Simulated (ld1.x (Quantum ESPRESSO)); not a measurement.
# caesium: excitation energies, all-electron against PAW

caesium (Cs), PAW, made with ld1.x (Quantum ESPRESSO) 7.5 (PBE, scalar-relativistic). Core [Kr] 4d10, reference 5s2 5p6 5d0 6s0 6p0 (charge +1). Waves: 5s (bound): rcut 2.40, rcutus 3.05 bohr; 6s (bound, empty): rcut 2.40, rcutus 3.05 bohr; 5p (bound): rcut 2.90, rcutus 3.15 bohr; 6p (bound, empty): rcut 2.90, rcutus 3.15 bohr; 5d (bound, empty): rcut 3.40, rcutus 4.40 bohr; 5d channel at 1.15 Ry: rcut 3.40, rcutus 4.40 bohr. Local part: all-electron potential smoothed inside 2.35 bohr (lloc = -1). Core correction: Bessel-smoothed model core, default radius (core density twice the valence density). Augmentation charge: GAUSS, radius 2.55 bohr.

Energies are relative to the spin-unpolarised reference configuration 5s2 5p6 5d0 6s0 6p0; without spin polarisation the order of configurations can differ from experiment.

Its overlap operator is not positive definite in a basis up to 400 Ry (lowest eigenvalue p -0.07), so the file is unfit for use: the generalised eigenproblem breaks down once the basis is large enough, and its test numbers describe a broken file.

```json
{"valence configuration": "5s2 5p6 5d0 6s1 6p0", "charge": "0", "ΔE all-electron (eV)": "-3.864", "error AE − PS (meV)": "+0.8"}
{"valence configuration": "5s2 5p6 5d0 6s0.5 6p0", "charge": "+0.5", "ΔE all-electron (eV)": "-2.393", "error AE − PS (meV)": "+0.4"}
{"valence configuration": "5s2 5p6 5d0 6s0 6p1", "charge": "0", "ΔE all-electron (eV)": "-2.493", "error AE − PS (meV)": "+0.3"}
{"valence configuration": "5s2 5p6 5d1 6s0 6p0", "charge": "0", "ΔE all-electron (eV)": "-2.192", "error AE − PS (meV)": "+0.4"}
{"valence configuration": "5s2 5p6 5d0.5 6s0.5 6p0", "charge": "0", "ΔE all-electron (eV)": "-3.021", "error AE − PS (meV)": "+0.4"}
{"valence configuration": "5s2 5p5 5d0 6s1 6p0", "charge": "+1", "ΔE all-electron (eV)": "14.001", "error AE − PS (meV)": "+5.1"}
{"valence configuration": "5s1 5p6 5d0 6s1 6p0", "charge": "+1", "ΔE all-electron (eV)": "27.819", "error AE − PS (meV)": "+21"}
```

Levels in the configuration 5s2 5p6 5d0 6s0.5 6p0:

```json
{"level": "5s", "all-electron (eV)": "-29.159", "pseudo (eV)": "-29.161"}
{"level": "5p", "all-electron (eV)": "-15.927", "pseudo (eV)": "-15.927"}
{"level": "6s", "all-electron (eV)": "-3.834", "pseudo (eV)": "-3.835"}
```

The ghost test of this file was not conclusive.

Cost: the run behind this needed 2.2 s (wall time) on one thread (processor not recorded).
